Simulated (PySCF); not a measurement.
C₇H₁₁FO₂.
SMILES with atom numbers: `[CH3:1][O:2][C@@H:3]1[CH2:4][C@H:5]([F:6])[CH2:7][C@@H:8]2[O:9][C@H:10]12` (hydrogens: H11, H12, H13 on C1; H14 on C3; H15, H16 on C4; H17 on C5; H18, H19 on C7; H20 on C8; H21 on C10)

The same species was optimised twice, with GFN2-xTB and with PBE0-D3(BJ)/def2-SVP (PySCF), and the same property calculations (PySCF, gas phase) were run on both structures.

```csv
coordinate,GFN2-xTB,PBE0-D3(BJ)/def2-SVP,change
C8–O9 (Å),1.399,1.413,+0.014
O9–C10 (Å),1.397,1.409,+0.012
C1–O2 (Å),1.406,1.394,-0.012
C3–C10 (Å),1.524,1.513,-0.011
C3–C4 (Å),1.528,1.518,-0.010
C4–C5 (Å),1.522,1.513,-0.009
C5–C7 (Å),1.528,1.519,-0.009
O2–C3 (Å),1.409,1.402,-0.007
C7–C8 (Å),1.516,1.511,-0.005
C8–C10 (Å),1.469,1.472,+0.003
C5–F6 (Å),1.381,1.378,-0.003
C3–C10–O9 (°),118.5,116.3,-2.2
C7–C8–O9 (°),117.8,116.1,-1.7
C4–C5–C7 (°),111.2,112.3,+1.1
C3–C4–C5 (°),109.6,110.7,+1.1
C5–C7–C8 (°),111.7,112.7,+1.0
C4–C3–C10 (°),110.0,110.8,+0.8
O2–C3–C10 (°),113.7,112.9,-0.8
C8–O9–C10 (°),63.4,62.9,-0.5
C1–O2–C3–C4 (°),-170,-165,+5
```

Rotational constants: A = 2214, B = 985.1, C = 743.6 MHz (GFN2-xTB) against A = 2229, B = 988.3, C = 749.4 MHz (PBE0-D3(BJ)/def2-SVP). Point groups within 0.08 Å: C1 and C1.

On the GFN2-xTB structure: HOMO (eV) -7.47 [PBE0/pcSseg-1]; LUMO (eV) 1.15 [PBE0/pcSseg-1]; dipole (D) 3.43 [PBE0/pcSseg-1]; GIAO shielding of C1 (ppm) 128.3 [PBE0/pcSseg-1]; GIAO shielding of O2 (ppm) 299.3 [PBE0/pcSseg-1]; GIAO shielding of C3 (ppm) 105.1 [PBE0/pcSseg-1]; GIAO shielding of C4 (ppm) 150.6 [PBE0/pcSseg-1]; GIAO shielding of C5 (ppm) 95.6 [PBE0/pcSseg-1]; GIAO shielding of F6 (ppm) 374.9 [PBE0/pcSseg-1]; GIAO shielding of C7 (ppm) 151.3 [PBE0/pcSseg-1]; GIAO shielding of C8 (ppm) 139.4 [PBE0/pcSseg-1].

Q: What do these properties become on the PBE0-D3(BJ)/def2-SVP structure?

A: 
```
                                    property          level  on GFN2-xTB  on PBE0-D3(BJ)/def2-SVP  change
                                   HOMO (eV)  PBE0/pcSseg-1        -7.47                    -7.49   -0.02
                                   LUMO (eV)  PBE0/pcSseg-1         1.15                     1.10   -0.05
                                  dipole (D)  PBE0/pcSseg-1         3.43                     3.50   +0.07
energy, GFN2-xTB geometry as zero (kcal/mol)  PBE0/pcSseg-1          0.0                     -0.7    -0.7
                  GIAO shielding of C1 (ppm)  PBE0/pcSseg-1        128.3                    127.9    -0.4
                  GIAO shielding of O2 (ppm)  PBE0/pcSseg-1        299.3                    302.3    +3.0
                  GIAO shielding of C3 (ppm)  PBE0/pcSseg-1        105.1                    106.8    +1.7
                  GIAO shielding of C4 (ppm)  PBE0/pcSseg-1        150.6                    150.5    -0.1
                  GIAO shielding of C5 (ppm)  PBE0/pcSseg-1         95.6                     96.9    +1.3
                  GIAO shielding of F6 (ppm)  PBE0/pcSseg-1        374.9                    374.7    -0.2
                  GIAO shielding of C7 (ppm)  PBE0/pcSseg-1        151.3                    151.2    -0.1
                  GIAO shielding of C8 (ppm)  PBE0/pcSseg-1        139.4                    137.1    -2.3
```

The heavy atoms differ by 0.032 Å rms after alignment. Among bonds between heavy atoms C8–O9 changes most (+0.014 Å). Changes are differences of the printed values. Neither structure is proved a minimum here.

Wall times with 21 atoms in the input: PBE0/pcSseg-1 NMR shielding (2 runs), 46 to 64 s each; PBE0-D3(BJ)/def2-SVP geometry optimisation, 3.4 min. They ran on one thread (processor not recorded). This isn't a like-for-like benchmark.
